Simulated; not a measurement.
Values are calculated unless marked as measured or tabulated.
Au3+, configuration [Xe] 4f14 5d8 (the NIST ground configuration).

Code: a radial shooting solver on a logarithmic mesh with Libxc functionals. Model: scalar-relativistic Kohn-Sham, BLYP, spin-polarised, spherical densities, point nucleus; open shells are filled with parallel spins first (spin-orbit coupling, left out, can overturn this in heavy ions).

Energy parts (hartree):
total: -19010.5450
kinetic: 21277.5398
electron-nucleus: -47208.2309
Hartree: 7282.2658
exchange-correlation: -362.1196

Orbitals (lengths in bohr, moments of r in powers of bohr):
| orbital | occ. | eigenvalue (hartree) | <1/r> |
|---|---|---|---|
| 1s down | 1 | -2970.561 | 95.83 |
| 1s up | 1 | -2970.561 | 95.83 |
| 2s up | 1 | -525.2299 | 22.46 |
| 2s down | 1 | -525.2240 | 22.46 |
| 2p up | 3 | -454.1869 | 19.97 |
| 2p down | 3 | -454.1820 | 19.97 |
| 3s up | 1 | -124.9856 | 8.326 |
| 3s down | 1 | -124.9834 | 8.326 |
| 3p up | 3 | -104.3858 | 7.593 |
| 3p down | 3 | -104.3833 | 7.593 |
| 3d up | 5 | -82.40053 | 7.146 |
| 3d down | 5 | -82.39622 | 7.146 |
| 4s up | 1 | -28.17152 | 3.568 |
| 4s down | 1 | -28.16560 | 3.568 |
| 4p up | 3 | -21.41800 | 3.221 |
| 4p down | 3 | -21.41247 | 3.221 |
| 4d up | 5 | -13.31751 | 2.886 |
| 4d down | 5 | -13.31112 | 2.887 |
| 5s up | 1 | -5.33106 | 1.464 |
| 5s down | 1 | -5.29228 | 1.469 |
| 4f up | 7 | -4.32470 | 2.462 |
| 4f down | 7 | -4.31572 | 2.464 |
| 5p up | 3 | -3.53234 | 1.248 |
| 5p down | 3 | -3.48522 | 1.251 |
| 5d up | 5 | -1.51135 | 0.9057 |
| 5d down | 3 | -1.46073 | 0.9028 |

The highest occupied level is 5d down at -39.748 eV. For comparison, the ionisation energy in NIST's Atomic Spectra Database is 45 eV (theoretical). In exact Kohn-Sham theory the highest level is minus the ionisation energy, but local and semilocal functionals leave it too shallow, through self-interaction and a potential that decays too fast; potentials with the right tail come closer. Summed over all electrons, <r^2> = 37.69 bohr^2, which gives a Langevin (diamagnetic) susceptibility term of -29.9 x 10^-6 cm^3/mol. The density falls to 0.001 e/bohr^3 at r = 3.30 bohr.

Cost: the run behind this took 0.4 s on one thread (processor not recorded).
